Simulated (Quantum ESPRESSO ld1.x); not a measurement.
The einsteinium ion Es96+, configuration [He] 2s1.

Method: scalar-relativistic Kohn-Sham, LDA (Slater exchange, Perdew-Zunger correlation), spin-polarised, spherical densities, point nucleus; open shells are filled with parallel spins first; computed with ld1.x of Quantum ESPRESSO 7.5.

Energy parts (Ry):
total: -25910.602
kinetic: 37043.932
electron-nucleus: -63234.190
Hartree: 443.490
exchange-correlation: -163.834

Orbitals (lengths in bohr, moments of r in powers of bohr; r(90%) holds 90 % of the orbital's charge):
[
 {"orbital": "1s up", "occ.": "1", "eigenvalue (Ry)": "-11313.3", "<r^2>": "0.0002087", "r(90%)": "0.0226", "<r>": "0.01212", "<1/r>": "142.3"},
 {"orbital": "1s down", "occ.": "1", "eigenvalue (Ry)": "-11309.8", "<r^2>": "0.0002086", "r(90%)": "0.0226", "<r>": "0.01212", "<1/r>": "142.3"},
 {"orbital": "2s up", "occ.": "1", "eigenvalue (Ry)": "-2898.43", "<r^2>": "0.002894", "r(90%)": "0.0770", "<r>": "0.04929", "<1/r>": "34.85"},
 {"orbital": "2s down", "occ.": "0", "eigenvalue (Ry)": "-2886.19", "<r^2>": "0.002898", "r(90%)": "0.0771", "<r>": "0.04931", "<1/r>": "34.84"}
]

The highest occupied level is 2s up at -39435 eV. For comparison, the ionisation energy in NIST's Atomic Spectra Database is 39451 eV (theoretical). In exact Kohn-Sham theory the highest level is minus the ionisation energy, but local and semilocal functionals leave it too shallow, through self-interaction and a potential that decays too fast; potentials with the right tail come closer. Summed over all electrons, <r^2> = 0.003311 bohr^2, which gives a Langevin (diamagnetic) susceptibility term of -0.00262 x 10^-6 cm^3/mol.

Beside tabulated values, note that scalar-relativistic runs lack spin-orbit coupling.

Timing: the calculation behind this took 0.62 s (wall time) on one thread (processor not recorded).
